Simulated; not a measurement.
Program: an electronic-structure code.

Input:

```yaml
crystal:
  periodic: [false, false, false]
  atoms:
    - { symbol: F, position_ang: [-1.407693, 0.072728, 1.105803] }
    - { symbol: Ge, position_ang: [-0.468363, -0.64828, -0.1889] }
    - { symbol: S, position_ang: [1.43804, 0.49728, -0.382649] }
    - { symbol: H, position_ang: [-1.256806, -0.379278, -1.505487] }
    - { symbol: H, position_ang: [1.744821, 0.383951, 0.929832] }
magnetization:
  spin_polarized: true
  initial_magnetization: 1
basis:
  gaussian: { orbitals: def2-SVP }
hamiltonian:
  xc: r2scan
  dispersion: d4
neb:
  order_check: false
  images: 6
  f_tol: 0.03
  max_iterations: 8
  initial_path: idpp
  climbing: false
  final_atoms:
    - { symbol: F, position: [-1.74644392, -0.32814781, 1.07336272] }
    - { symbol: Ge, position: [-0.67714227, 0.3230431, -0.14738244] }
    - { symbol: S, position: [1.35178999, 0.0787907, 0.77523046] }
    - { symbol: H, position: [-0.84409287, -0.63038576, -1.3811891] }
    - { symbol: H, position: [1.96588807, 0.48310077, -0.36142264] }
```

Command:

```bash
$ dft run input.yaml --threads 2 --pin off --max-ram 3072MiB --backend cpu --events-out ev --progress --plain --runs-dir out
```

Problem. What does the program answer?

Solution. The program refused the input.

```
Error: 5 input errors — fix all and re-run
  1. invalid value for `neb.final_atoms`: atom 0 takes position alone, and under basis.gaussian position_ang alone
  2. invalid value for `neb.final_atoms`: atom 1 takes position alone, and under basis.gaussian position_ang alone
  3. invalid value for `neb.final_atoms`: atom 2 takes position alone, and under basis.gaussian position_ang alone
  4. invalid value for `neb.final_atoms`: atom 3 takes position alone, and under basis.gaussian position_ang alone
  5. invalid value for `neb.final_atoms`: atom 4 takes position alone, and under basis.gaussian position_ang alone
```

Cost: the r2SCAN-D4/def2-SVP path search behind this (5 atoms in its input) lasted 0.03 s of wall time on 2 threads of Arm Neoverse V1. The host was shared, and the program was a development build.
